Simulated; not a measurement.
Consider the cleavage of the Si–B bond: `CB[SiH2]S` + `O[SiH2]O` → `O[SiH2]O[SiH2]S` + `BC`.

Gas-phase electronic energies from the program, PBE0-D4/def2-TZVP geometries. CCSD(T)/CBS adds triple-zeta CCSD(T) − MP2 to the extrapolated MP2 energy (def2 sets, frozen cores). This one scheme is used for every species. Functionals use def2-TZVPP. B3LYP here is the variant with VWN-RPA as its local correlation; programs differ in this. One conformer a species, not always the lowest.

`CB[SiH2]S`:

Cartesian coordinates in Å:
```
C -0.860 1.587 -0.001
B 0.471 0.883 -0.357
Si 0.810 -1.090 -0.119
S -0.979 -2.006 0.640
H -1.063 2.495 -0.573
H -0.688 1.927 1.038
H -1.746 0.952 0.034
H 1.398 1.541 -0.744
H 1.948 -1.328 0.815
H 1.193 -1.707 -1.423
H -0.485 -3.254 0.691
```

`O[SiH2]O`:

```xyz
7

O     0.955    0.276   -1.056
Si   -0.276    0.332    0.029
O    -0.359   -0.993    0.994
H     1.851    0.297   -0.715
H    -0.110    1.454    0.981
H    -1.486    0.465   -0.815
H    -0.575   -1.832    0.582
```

`O[SiH2]O[SiH2]S`:

Z-matrix (Å, degrees):
```
Si
O 1 1.643
O 1 1.636 2 111.6
H 1 1.475 2 108.1 3 116.7
H 1 1.485 2 107.5 3 -122.1
Si 2 1.629 1 139.3 3 52.1
H 3 0.961 1 116.3 2 -59.0
S 6 2.143 2 112.1 1 -28.4
H 6 1.481 2 110.8 1 87.3
H 6 1.479 2 108.0 1 -149.7
H 8 1.344 6 94.4 2 -73.1
```

`BC`:

Cartesian coordinates in Å:
```
B 0.457 -0.282 0.696
C -0.337 0.289 -0.504
H 1.638 -0.473 0.618
H -0.101 -0.607 1.706
H 0.243 0.902 -1.196
H -0.625 -0.615 -1.072
H -1.274 0.786 -0.247
```

| level | ΔE (kJ/mol) | difference from CCSD(T)/CBS |
| --- | --- | --- |
| BLYP-D4 | -130.2 | 2.7 |
| r2SCAN-D4 | -128.8 | 4.1 |
| r2SCAN0-D4 | -132.2 | 0.7 |
| CAM-B3LYP-D4 | -139.9 | -7.0 |
| ωB97X-V | -131.3 | 1.6 |
| ωB97M-V | -135.4 | -2.5 |
| PBE | -108.2 | 24.7 |
| revPBE | -105.5 | 27.4 |
| BLYP | -124.2 | 8.7 |
| PBE0 | -116.5 | 16.4 |
| B3LYP | -130.6 | 2.3 |
| r2SCAN0 | -131.2 | 1.7 |
| CAM-B3LYP | -136.9 | -4.0 |
| CCSD/def2-SVP | -128.2 | 4.7 |
| CCSD(T)/def2-TZVPP | -132.5 | 0.4 |
| HF/def2-QZVPP | -155.7 | -22.8 |
| CCSD(T)/CBS | -132.9 | 0 |

Largest T1 diagnostic among the species: 0.012.

From BLYP to BHLYP (50 % exact exchange), in def2-TZVPP and without D4, ΔE moves by −17.8 kJ/mol. At CCSD(T), def2-SVP lies +6.4 kJ/mol from the extrapolated value and def2-TZVPP +0.4 kJ/mol.

CCSD(T)/CBS has its own doubt, a few kJ/mol and more with outer-core shells, so smaller differences from it don't rank the levels.

Wall-clock times of runs on species here (7 to 11 atoms): CCSD(T)/def2-SVP single point (4 runs), 0.6 to 6.5 s each; CAM-B3LYP-D4/def2-TZVPP single point (4 runs), 1.1 to 6.5 s each; r2SCAN0-D4/def2-TZVPP single point (4 runs), 1.9 to 7.5 s each; wB97X-V/def2-TZVPP single point (4 runs), 2.7 to 11 s each; MP2/def2-QZVPP single point (3 runs), 4.9 to 25 s each; PBE0-D4/def2-TZVP vibrational analysis (4 runs), 27 s to 5.7 min each. They ran on 2 to 4 threads of various Arm Neoverse and Intel Xeon processors (where recorded). Some hosts were shared, and the program was a development build.
